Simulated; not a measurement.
`BC(C)C=O` → `BC1(O)CC1`  (isomerisation)

Program: an electronic-structure code. Geometries: PBE0-D4/def2-TZVP. ΔE: electronic, gas phase. CCSD(T)/CBS is the MP2 limit (def2-TZVPP, def2-QZVPP) plus CCSD(T) − MP2 in def2-TZVPP, frozen cores. Functionals use def2-TZVPP. One conformer a species, not always the lowest.

| level | ΔE (kJ/mol) | difference from CCSD(T)/CBS |
| --- | --- | --- |
| r2SCAN-D4 | 50.8 | -1.0 |
| B2PLYP | 60.1 | 8.3 |
| PBE | 50.1 | -1.7 |
| MP2/def2-TZVPP | 47.8 | -4.0 |
| CCSD/def2-TZVPP | 56.3 | 4.5 |
| CCSD(T)/def2-TZVPP | 54.7 | 2.9 |
| HF/def2-QZVPP | 74.9 | 23.1 |
| MP2/def2-QZVPP | 46.2 | -5.6 |
| HF/CBS(def2) | 74.9 | 23.1 |
| MP2/CBS(def2) | 45.0 | -6.8 |
| CCSD(T)/CBS | 51.8 | 0 |

Largest T1 diagnostic among the species: 0.014.

From PBE to PBE0 (25 % exact exchange), in def2-TZVPP and without D4, ΔE moves by −4.1 kJ/mol. In def2-TZVPP, CCSD(T) changes the Hartree–Fock value by −20.2 kJ/mol (the triples alone add −1.6 kJ/mol) and MP2 changes it by −27.0 kJ/mol.

CCSD(T)/CBS has its own doubt, a few kJ/mol and more with outer-core shells, so smaller differences from it don't rank the levels.

Wall-clock times of runs on species here (12 atoms): PBE0-D4/def2-TZVPP single point (2 runs), 2.5 to 2.6 s each; CCSD(T)/def2-TZVPP single point (2 runs), 2.2 to 2.5 min each. They ran on 4 threads of Arm Neoverse V1. The hosts were shared, and the program was a development build.
